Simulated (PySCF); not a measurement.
C2H9BO, neutral, multiplicity 1. Atoms are numbered in the order given.

```xyz
13

B      1.5933    -0.0769     0.0000
H      2.0099     0.4345     1.0343
H      2.0099     0.4345    -1.0343
H      1.5962    -1.3114     0.0000
C     -0.6973    -0.0678    -1.1996
O     -0.0092     0.3235     0.0000
C     -0.6973    -0.0678     1.1996
H     -0.7384    -1.1755    -1.2749
H     -0.1134     0.3404    -2.0418
H     -1.7187     0.3617    -1.1853
H     -1.7187     0.3617     1.1853
H     -0.7384    -1.1755     1.2749
H     -0.1134     0.3404     2.0418
```

Geometry: PBE-D3(BJ)/def2-SVP. The structure was generated by enumeration; whether it is a known compound was not checked.

Method: PBE-D3(BJ)/def2-SVP (PySCF).

No scaling factor is applied to the harmonic values.

Question: Give all harmonic wavenumbers and intensities. (The exact figures need the calculation; the answer reports its results.)

Answer: 
| mode | ν (cm⁻¹) | IR (km/mol) | moving atoms (share of kinetic energy) |
|---|---|---|---|
| 1 | 165 | 0.7 | H 96 % |
| 2 | 208 | 1.4 | H 84 % |
| 3 | 209 | 0.7 | H 91 % |
| 4 | 283 | 5.7 | H 45 %, O 38 %, C 12 % |
| 5 | 338 | 8.3 | H 43 %, C 26 %, B 20 %, O 11 % |
| 6 | 386 | 0.4 | C 37 %, H 35 %, B 20 % |
| 7 | 550 | 46.6 | B 43 %, O 28 %, H 17 %, C 12 % |
| 8 | 885 | 0.2 | H 78 %, B 15 % |
| 9 | 891 | 44.4 | H 58 %, C 24 %, B 10 %, O 8 % |
| 10 | 902 | 83.2 | H 43 %, C 29 %, O 21 % |
| 11 | 1049 | 44.6 | H 47 %, C 34 %, O 19 % |
| 12 | 1110 | 2.9 | H 93 % |
| 13 | 1113 | 5.1 | H 80 %, C 18 % |
| 14 | 1117 | 7.5 | H 90 % |
| 15 | 1134 | 85.0 | H 87 %, B 9 % |
| 16 | 1162 | 56.8 | H 41 %, O 35 %, C 24 % |
| 17 | 1166 | 7.5 | H 70 %, C 17 %, O 12 % |
| 18 | 1219 | 0.3 | H 59 %, C 24 %, O 18 % |
| 19 | 1376 | 3.8 | H 91 % |
| 20 | 1394 | 10.6 | H 95 % |
| 21 | 1394 | 10.9 | H 93 % |
| 22 | 1414 | 4.0 | H 96 % |
| 23 | 1424 | 14.7 | H 90 %, C 9 % |
| 24 | 1430 | 16.4 | H 95 % |
| 25 | 2369 | 64.5 | H 98 % |
| 26 | 2458 | 186.9 | H 90 %, B 10 % |
| 27 | 2491 | 185.0 | H 89 %, B 11 % |
| 28 | 2962 | 20.4 | H 97 % |
| 29 | 2968 | 32.6 | H 97 % |
| 30 | 3061 | 31.9 | H 90 %, C 10 % |
| 31 | 3064 | 0.1 | H 90 %, C 10 % |
| 32 | 3127 | 0.6 | H 90 %, C 10 % |
| 33 | 3128 | 1.3 | H 90 %, C 10 % |
